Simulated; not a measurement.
Breaking the Ge3–H4 bond in BeFGeH3 (SMILES [F][Be][GeH3]) (multiplicity 1 held, fragments rigid). Energies count from the point at 1.542 Å.
Geometry at that point (charge 0, multiplicity 1):
```xyz
6

Be    -0.3470     0.9882    -0.8966
F     -0.6923     1.9715    -1.7887
Ge     0.2051    -0.5840     0.5299
H      1.1083    -1.6594    -0.1077
H      0.9752    -0.0259     1.7441
H     -1.0277    -1.3213     1.0916
```

Restricted levels (R-, RO-) in cc, def2 and unpolarised 6-31G sets keep to the state of the molecule at rest. Active spaces are followed from a long bond inwards. Curves can end on different states.

Cores are frozen in the correlated methods. Filled d and f shells under p-block atoms count as core.

Programs: an electronic-structure code with Gaussian orbitals. Values without a source in brackets are computed.

R-PBE/cc-pVTZ gives 451.9 kJ/mol for the energy at R = 4.936 Å.

Where do these levels fall relative to PBE: R-r2SCAN/cc-pVTZ, R-wB97X-V/cc-pVTZ, R-MP2/cc-pVTZ, R-CCSD(T)/cc-pVTZ, SC-NEVPT2 on CASSCF(2,2)/cc-pVTZ, FIC-MRCISD+Q on CASSCF(2,2)/cc-pVTZ.

R-r2SCAN/cc-pVTZ 36.9; R-wB97X-V/cc-pVTZ 169.2; R-MP2/cc-pVTZ 30.3; R-CCSD(T)/cc-pVTZ -153.8; SC-NEVPT2 on CASSCF(2,2)/cc-pVTZ -119.4; FIC-MRCISD+Q on CASSCF(2,2)/cc-pVTZ -103.9 kJ/mol. 3 of 6 lie above PBE; the widest gap is to R-wB97X-V/cc-pVTZ. The R-CCSD(T) value, below both multireference levels, reflects the failure of coupled cluster on a closed-shell reference at so long a bond and is not the bond's true energy.

Doubts at one or more of the structures used: a restricted determinant that unrestricted orbitals would lower (R-PBE/cc-pVTZ, R-r2SCAN/cc-pVTZ, R-wB97X-V/cc-pVTZ, R-MP2/cc-pVTZ, R-CCSD(T)/cc-pVTZ); other coupled-cluster roots lie near (R-CCSD(T)/cc-pVTZ); T1 above 0.05 (R-CCSD(T)/cc-pVTZ).
